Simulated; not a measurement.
Total energies of Nb(CH2)Cl3 (CH2Cl3Nb) from the program at r2SCAN-D4/def2-TZVP, gas phase (1 Eh = 27.2114 eV = 2625.5 kJ/mol). The reference geometry is relaxed at PBE-D4/def2-SVP.

```json
{"state": "charge 0 singlet", "geometry": "reference", "energy (Eh)": "-1477.04200"}
{"state": "charge 1 doublet", "geometry": "reference", "energy (Eh)": "-1476.71836"}
{"state": "free Nb atom (sextet)", "geometry": "–", "energy (Eh)": "-56.86030"}
{"state": "free C atom (triplet)", "geometry": "–", "energy (Eh)": "-37.83292"}
{"state": "free H atom (doublet)", "geometry": "–", "energy (Eh)": "-0.49993"}
{"state": "free Cl atom (doublet)", "geometry": "–", "energy (Eh)": "-460.11688"}
```

In the def2 sets Nb takes a core potential; there is no spin–orbit coupling.

(1) Work out the vertical ionisation energy to the doublet.

(2) What is the binding energy per atom against free atoms?

(1) E(charge 1 doublet) − E(charge 0 singlet) = -1476.71836 − (-1477.04200) = 0.32364 Eh = 8.81 eV. For comparison, −ε of the highest occupied level is 6.30 eV at this level, 2.51 eV less.

(2) Atoms: 1 × (-56.86030) + 1 × (-37.83292) + 2 × (-0.49993) + 3 × (-460.11688) = -1476.04372 Eh. Binding: -1476.04372 − (-1477.04200) = 0.99828 Eh = 27.16 eV, or 3.88 eV for each of 7 atoms (no zero-point energy, no counterpoise term).

The restricted singlet is unstable towards broken spin symmetry in Hartree–Fock (as tested in another run); at r2SCAN-D4/def2-TZVP this wasn't settled.

Cost: of two timed runs behind this (r2SCAN-D4/def2-TZVP single point; inputs of 7 atoms), the shorter took 3 s of wall time and the longer 5 s, on 4 threads of Intel Xeon Platinum 8488C. Launch command: `dft run in.yaml --threads 4 --pin off --events-out ev --progress --plain --max-ram 3916MiB`. The hosts were shared, and the program was a development build.
